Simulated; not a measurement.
Species: Pa. Configuration: [Rn] 5f2 6d1 7s2. Calculated with a radial shooting solver on a logarithmic mesh with Libxc functionals: Dirac Kohn-Sham, PBEsol, spin-unpolarised, spherical densities, finite nucleus; open shells are shared between the two j in proportion to 2j + 1; Fermi nuclear charge, rms radius 5.6995 fm.

Spin-orbit splittings of the eigenvalues, e(l+1/2) - e(l-1/2), with zeta = 2 splitting/(2l+1) and mean radii in bohr:

| shell | occ. | splitting (eV) | zeta (eV) | <r> j=l-1/2 | <r> j=l+1/2 |
|---|---|---|---|---|---|
| 2p | 6 | 3623 | 2415 | 0.04661 | 0.05670 |
| 3p | 6 | 832.2 | 554.8 | 0.1406 | 0.1588 |
| 3d | 10 | 169.9 | 67.97 | 0.1370 | 0.1424 |
| 4p | 6 | 215.8 | 143.9 | 0.3243 | 0.3606 |
| 4d | 10 | 39.83 | 15.93 | 0.3579 | 0.3689 |
| 4f | 14 | 10.27 | 2.934 | 0.3597 | 0.3652 |
| 5p | 6 | 50.33 | 33.55 | 0.7115 | 0.7910 |
| 5d | 10 | 7.421 | 2.968 | 0.8915 | 0.9201 |
| 5f | 2 | 0.6978 | 0.1994 | 1.590 | 1.658 |
| 6p | 6 | 8.183 | 5.455 | 1.696 | 1.937 |
| 6d | 1 | 0.4646 | 0.1859 | 3.209 | 3.422 |

The run behind this took 0.36 s (wall time) on one thread (processor not recorded).
